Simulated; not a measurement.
Relaxation of F5OSi2 (intended: SMILES F[Si](F)O[Si](F)(F)F; reference geometry (rough xTB geometry)). Method: PBE0/def2-TZVP, unrestricted.

Input:
```yaml
crystal:
  periodic: [false, false, false]
  atoms:
    - { symbol: F, position_ang: [2.2421, -1.0947, 0.6078] }
    - { symbol: Si, position_ang: [1.7365, -0.2934, -0.6758] }
    - { symbol: F, position_ang: [2.3014, 1.1692, -0.387] }
    - { symbol: O, position_ang: [0.1277, -0.2614, -0.6596] }
    - { symbol: Si, position_ang: [-1.2378, 0.0482, 0.0975] }
    - { symbol: F, position_ang: [-1.0854, 1.0694, 1.2828] }
    - { symbol: F, position_ang: [-1.8358, -1.2846, 0.6808] }
    - { symbol: F, position_ang: [-2.2486, 0.6473, -0.9464] }
basis:
  gaussian: { orbitals: def2-TZVP }
hamiltonian:
  xc: pbe0
magnetization:
  spin_polarized: true
  initial_magnetization: 1
relax:
  f_tol: 0.004
  max_steps: 150
  escape_saddle: false
```

Output:

```
[...]
these checks for a lower state are left out or cut short: starts, cluster_reference, orbital_swaps, neighbouring_geometries, increment
integrals: 0.22 GiB planned
1467 factors; their error is unknown
mean field: 2.57 GiB planned
mean field evaluation 192: about -31383.2842 eV, gradient 1.1e-5 eV
mean field -31383.28419715 eV, -1153.3144218912 hartree, gradient 1.1e-5 eV, S^2 0.751158; 0 other end points of the search recorded, 0 dependent functions left out
the calculation of the forces begins
reference -31383.28422564 eV, -1153.3144229380 hartree; 41, 40 occupied and 219, 220 virtual orbitals, 1467 factors
relax step  26: F+E_penalty+E_count = -31383.28419715 eV  Δ(F+E_penalty+E_count) = -1.425e-4 eV  max|allowed force component| = 8.327e-3 eV/Å  Δτ_max = 0.0209 Å  (32 SCF iters, accepted)
these checks for a lower state are left out or cut short: starts, cluster_reference, orbital_swaps, neighbouring_geometries, increment
integrals: 0.22 GiB planned
1467 factors; their error is unknown
mean field: 2.57 GiB planned
mean field -31383.28426433 eV, -1153.3144243599 hartree, gradient 1.1e-5 eV, S^2 0.751159; 0 other end points of the search recorded, 0 dependent functions left out
the calculation of the forces begins
reference -31383.28429280 eV, -1153.3144254061 hartree; 41, 40 occupied and 219, 220 virtual orbitals, 1467 factors
relax step  27: F+E_penalty+E_count = -31383.28426433 eV  Δ(F+E_penalty+E_count) = -6.718e-5 eV  max|allowed force component| = 6.787e-3 eV/Å  Δτ_max = 0.0200 Å  (32 SCF iters, accepted)
these checks for a lower state are left out or cut short: starts, cluster_reference, orbital_swaps, neighbouring_geometries, increment
integrals: 0.22 GiB planned
1467 factors; their error is unknown
mean field: 2.57 GiB planned
mean field -31383.28375256 eV, -1153.3144055527 hartree, gradient 1.5e-5 eV, S^2 0.751167; 0 other end points of the search recorded, 0 dependent functions left out
the calculation of the forces begins
reference -31383.28378103 eV, -1153.3144065990 hartree; 41, 40 occupied and 219, 220 virtual orbitals, 1467 factors
relax step  28: F+E_penalty+E_count = -31383.28375256 eV  Δ(F+E_penalty+E_count) = +5.118e-4 eV  max|allowed force component| = 6.894e-2 eV/Å  Δτ_max = 0.0875 Å  (31 SCF iters, rejected (line search))
these checks for a lower state are left out or cut short: starts, cluster_reference, orbital_swaps, neighbouring_geometries, increment
integrals: 0.22 GiB planned
1467 factors; their error is unknown
mean field: 2.57 GiB planned
mean field -31383.28428896 eV, -1153.3144252652 hartree, gradient 1.2e-5 eV, S^2 0.751161; 0 other end points of the search recorded, 0 dependent functions left out
the calculation of the forces begins
reference -31383.28431738 eV, -1153.3144263095 hartree; 41, 40 occupied and 219, 220 virtual orbitals, 1467 factors
relax step  29: F+E_penalty+E_count = -31383.28428896 eV  Δ(F+E_penalty+E_count) = -2.463e-5 eV  max|allowed force component| = 1.216e-2 eV/Å  Δτ_max = 0.0195 Å  (33 SCF iters, accepted)
these checks for a lower state are left out or cut short: starts, cluster_reference, orbital_swaps, neighbouring_geometries, increment
integrals: 0.22 GiB planned
1467 factors; their error is unknown
mean field: 2.57 GiB planned
mean field -31383.28431206 eV, -1153.3144261139 hartree, gradient 1.1e-5 eV, S^2 0.751161; 0 other end points of the search recorded, 0 dependent functions left out
the calculation of the forces begins
reference -31383.28434047 eV, -1153.3144271580 hartree; 41, 40 occupied and 219, 220 virtual orbitals, 1467 factors
relax step  30: F+E_penalty+E_count = -31383.28431206 eV  Δ(F+E_penalty+E_count) = -2.310e-5 eV  max|allowed force component| = 1.193e-2 eV/Å  Δτ_max = 0.0107 Å  (32 SCF iters, accepted)
these checks for a lower state are left out or cut short: starts, cluster_reference, orbital_swaps, neighbouring_geometries, increment
integrals: 0.22 GiB planned
1467 factors; their error is unknown
mean field: 2.57 GiB planned
mean field evaluation 224: about -31383.2843 eV, gradient 3.9e-5 eV
mean field -31383.28431976 eV, -1153.3144263970 hartree, gradient 1.2e-5 eV, S^2 0.751163; 0 other end points of the search recorded, 0 dependent functions left out
the calculation of the forces begins
reference -31383.28434815 eV, -1153.3144274405 hartree; 41, 40 occupied and 219, 220 virtual orbitals, 1467 factors
relax step  31: F+E_penalty+E_count = -31383.28431976 eV  Δ(F+E_penalty+E_count) = -7.704e-6 eV  max|allowed force component| = 2.621e-2 eV/Å  Δτ_max = 0.0372 Å  (33 SCF iters, accepted)
these checks for a lower state are left out or cut short: starts, cluster_reference, orbital_swaps, neighbouring_geometries, increment
integrals: 0.22 GiB planned
1467 factors; their error is unknown
mean field: 2.58 GiB planned
mean field -31383.27834742 eV, -1153.3142069177 hartree, gradient 1.2e-5 eV, S^2 0.751187; 0 other end points of the search recorded, 0 dependent functions left out
the calculation of the forces begins
reference -31383.27837589 eV, -1153.3142079639 hartree; 41, 40 occupied and 219, 220 virtual orbitals, 1467 factors
relax step  32: F+E_penalty+E_count = -31383.27834742 eV  Δ(F+E_penalty+E_count) = +5.972e-3 eV  max|allowed force component| = 2.479e-1 eV/Å  Δτ_max = 0.1953 Å  (36 SCF iters, rejected (line search))
these checks for a lower state are left out or cut short: starts, cluster_reference, orbital_swaps, neighbouring_geometries, increment
integrals: 0.22 GiB planned
1467 factors; their error is unknown
mean field: 2.57 GiB planned
mean field -31383.28437153 eV, -1153.3144282996 hartree, gradient 1.0e-5 eV, S^2 0.751162; 0 other end points of the search recorded, 0 dependent functions left out
the calculation of the forces begins
reference -31383.28439994 eV, -1153.3144293435 hartree; 41, 40 occupied and 219, 220 virtual orbitals, 1467 factors
relax step  33: F+E_penalty+E_count = -31383.28437153 eV  Δ(F+E_penalty+E_count) = -5.177e-5 eV  max|allowed force component| = 1.971e-2 eV/Å  Δτ_max = 0.0119 Å  (33 SCF iters, accepted)
these checks for a lower state are left out or cut short: starts, cluster_reference, orbital_swaps, neighbouring_geometries, increment
integrals: 0.22 GiB planned
1467 factors; their error is unknown
mean field: 2.57 GiB planned
mean field -31383.28438922 eV, -1153.3144289497 hartree, gradient 9.8e-6 eV, S^2 0.751164; 0 other end points of the search recorded, 0 dependent functions left out
the calculation of the forces begins
reference -31383.28441762 eV, -1153.3144299935 hartree; 41, 40 occupied and 219, 220 virtual orbitals, 1467 factors
relax step  34: F+E_penalty+E_count = -31383.28438922 eV  Δ(F+E_penalty+E_count) = -1.769e-5 eV  max|allowed force component| = 6.689e-3 eV/Å  Δτ_max = 0.0048 Å  (34 SCF iters, accepted)
these checks for a lower state are left out or cut short: starts, cluster_reference, orbital_swaps, neighbouring_geometries, increment
integrals: 0.22 GiB planned
1467 factors; their error is unknown
mean field: 2.57 GiB planned
mean field -31383.28439613 eV, -1153.3144292036 hartree, gradient 1.8e-5 eV, S^2 0.751164; 0 other end points of the search recorded, 0 dependent functions left out
the calculation of the forces begins
reference -31383.28442454 eV, -1153.3144302477 hartree; 41, 40 occupied and 219, 220 virtual orbitals, 1467 factors
relax step  35: F+E_penalty+E_count = -31383.28439613 eV  Δ(F+E_penalty+E_count) = -6.909e-6 eV  max|allowed force component| = 1.502e-3 eV/Å  Δτ_max = 0.0026 Å  (26 SCF iters, accepted)
integrals: 0.22 GiB planned
1467 factors; their error is unknown
mean field: 2.57 GiB planned
mean field evaluation 256: about -31383.1594 eV, gradient 1.3e-1 eV
mean field -31383.28439613 eV, -1153.3144292036 hartree, gradient 1.8e-5 eV, S^2 0.751164; 1 other end points of the search recorded, 0 dependent functions left out
the calculation of the forces begins
reference -31383.28442454 eV, -1153.3144302477 hartree; 41, 40 occupied and 219, 220 virtual orbitals, 1467 factors
Total energy: -31383.28442454 eV, -1153.3144302477 hartree
Atom 0 at     2.514879    -0.704292     0.854219 Å, force     0.000414     0.000018    -0.000345 eV/Å
Atom 1 at     1.708138    -0.441190    -0.482607 Å, force    -0.001502     0.000369     0.000308 eV/Å
Atom 2 at     2.467435     0.695226    -1.280149 Å, force     0.000355     0.000071     0.000231 eV/Å
Atom 3 at     0.242956     0.130105    -0.088509 Å, force     0.000591    -0.000409    -0.000170 eV/Å
Atom 4 at    -1.331318     0.088977     0.180898 Å, force    -0.000340    -0.000175     0.000104 eV/Å
Atom 5 at    -1.653244     0.710337     1.580420 Å, force     0.000052     0.000081     0.000009 eV/Å
Atom 6 at    -1.859421    -1.387032     0.152914 Å, force     0.000139     0.000074     0.000097 eV/Å
Atom 7 at    -2.089325     0.907868    -0.917085 Å, force     0.000292    -0.000029    -0.000235 eV/Å
Dipole moment:     0.029761    -0.165103    -0.125944 e Å
```

Vibrations at the relaxed geometry, end of the output:

```
Total energy: -31383.28442868 eV, -1153.3144303997 hartree
Atom 0 at     2.514879    -0.704292     0.854219 Å, force     0.000422    -0.000011    -0.000315 eV/Å
Atom 1 at     1.708138    -0.441190    -0.482607 Å, force    -0.001516     0.000255     0.000329 eV/Å
Atom 2 at     2.467435     0.695226    -1.280149 Å, force     0.000292     0.000161     0.000193 eV/Å
Atom 3 at     0.242956     0.130106    -0.088509 Å, force     0.000660    -0.000391    -0.000164 eV/Å
Atom 4 at    -1.331318     0.088977     0.180898 Å, force    -0.000385    -0.000136    -0.000009 eV/Å
Atom 5 at    -1.653244     0.710337     1.580420 Å, force     0.000020     0.000054     0.000057 eV/Å
Atom 6 at    -1.859421    -1.387032     0.152914 Å, force     0.000179     0.000116     0.000142 eV/Å
Atom 7 at    -2.089325     0.907868    -0.917085 Å, force     0.000328    -0.000049    -0.000234 eV/Å
Dipole moment:     0.029763    -0.165101    -0.125947 e Å
Vibrations: 5.04 14.08 45.09 216.08 223.34 256.31 296.24 334.76 366.67 393.71 421.85 630.56 854.50 921.04 956.08 1014.66 1020.77 1194.94 cm⁻¹, zero-point energy 0.568203 eV
```

Outcome: the intended bonds are there; very flat minimum (lowest mode 5 cm⁻¹; its symmetry is not resolved). <S²> = 0.75. Bonds are judged by distance (1.2 times the sum of covalent radii, 1.32 for bridging hydrogen, 1.5 where pieces are held stiffly; atoms across a flat four-ring of two O, N, S or halogen bridges, and doubly bridged s-block atoms, are not joined).
